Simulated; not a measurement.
Reactions of GeH₁₄Si₅ (`[SiH3][SiH2][SiH2][GeH2][SiH2][SiH3]`).

Program: an electronic-structure code. Geometries: PBE0-D4/def2-TZVP. ΔE: electronic, gas phase. CCSD(T)/CBS is the MP2 limit (def2-TZVPP, def2-QZVPP) plus CCSD(T) − MP2 in def2-TZVPP, frozen cores. This one scheme is used for every species. Functionals use def2-TZVPP. B3LYP here is the variant with VWN-RPA as its local correlation; programs differ in this. def2 core potentials past Kr. For Ge, Se, Te outer-core shells are correlated without core-valence functions, which leaves a few kJ/mol of doubt a bond. Scalar relativity is left out up to krypton. Each species was taken in one conformer, which may not be the lowest.

| reaction | B3LYP-D4 (kJ/mol) | PBE-D4 (kJ/mol) | r2SCAN-D4 (kJ/mol) |
| --- | --- | --- | --- |
| `[SiH3][SiH2][SiH2][GeH2][SiH2][SiH3]` + `NC[SeH]` → `NC[Se][SiH3]` + `[SiH3][SiH2][GeH2][SiH2][SiH3]` | -56 | -48 | -57 |
| `[SiH3][SiH2][SiH2][GeH2][SiH2][SiH3]` + H₂Te → `[SiH3][SiH2][TeH]` + `[SiH3][SiH2][SiH2][GeH3]` | -25 | -24 | -29 |
| `[SiH3][SiH2][SiH2][GeH2][SiH2][SiH3]` + `NCCO` → `OCCN[SiH3]` + `[SiH3][SiH2][GeH2][SiH2][SiH3]` | -34 | -18 | -30 |
| `[SiH3][SiH2][SiH2][GeH2][SiH2][SiH3]` + `OCF` → `FCO[SiH2][SiH3]` + `[SiH3][SiH2][SiH2][GeH3]` | -40 | -22 | -39 |
| `[SiH3][SiH2][SiH2][GeH2][SiH2][SiH3]` + `OBCl` → `[SiH3][SiH2]OBCl` + `[SiH3][SiH2][SiH2][GeH3]` | -42 | -21 | -38 |
| `[SiH3][SiH2][SiH2][GeH2][SiH2][SiH3]` + `[GeH3][SiH2][GeH3]` → `[SiH3][SiH2][SiH2][GeH2][SiH2][GeH3]` + `[SiH3][SiH2][GeH3]` | 0 | 0 | 0 |
| `[SiH3][SiH2][SiH2][GeH2][SiH2][SiH3]` + `[SiH3][SiH2][SiH3]` → `[SiH3][SiH2][SiH2][SiH3]` + `[SiH3][SiH2][GeH2][SiH2][SiH3]` | 2 | 2 | 1 |
| `[SiH3][SiH2][SiH2][GeH2][SiH2][SiH3]` + `C[SiH](O)O` → `C[SiH](O)O[SiH3]` + `[SiH3][SiH2][GeH2][SiH2][SiH3]` | -94 | -67 | -87 |
| `[SiH3][SiH2][SiH2][GeH2][SiH2][SiH3]` + `[SH][AlH][SH]` → `[SiH3][S][AlH][SH]` + `[SiH3][SiH2][GeH2][SiH2][SiH3]` | -48 | -39 | -48 |
| `[SiH3][SiH2][SiH2][GeH2][SiH2][SiH3]` + `[SiH3][GeH3]` → `[SiH3][SiH2][GeH2][SiH2][GeH3]` + `[SiH3][SiH2][SiH3]` | 4 | 3 | 2 |

Q: Give the CCSD(T)/CBS values in the same order. (An estimate is asked.)

A: Computed: -59, -31, -33, -38, -40, 0, 2, -93, -51, 3 kJ/mol.

Largest T1 diagnostic: 0.014, for `[SiH3][SiH2][SiH2][SiH3]`.

Wall times of runs on species here (3 to 20 atoms): PBE-D4/def2-TZVPP single point (24 runs), 0.3 to 7.5 s each on 2 to 8 threads, plus one NVIDIA H100 GPU for 5 of the runs; B3LYP-D4/def2-TZVPP single point (24 runs), 0.35 to 14 s each on 2 to 8 threads, plus one NVIDIA H100 GPU for 5 of the runs; MP2/def2-QZVPP single point (20 runs), 4.3 to 37 s each on 2 to 8 threads, plus one NVIDIA H100 GPU for 5 of the runs; PBE0-D4/def2-TZVP vibrational analysis (17 runs), 1.5 s to 4.9 min each on 2 to 8 threads. They ran on various AMD EPYC, Arm Neoverse and Intel Xeon processors (where recorded). Some hosts and some GPUs were shared with other jobs. The program was a development build.
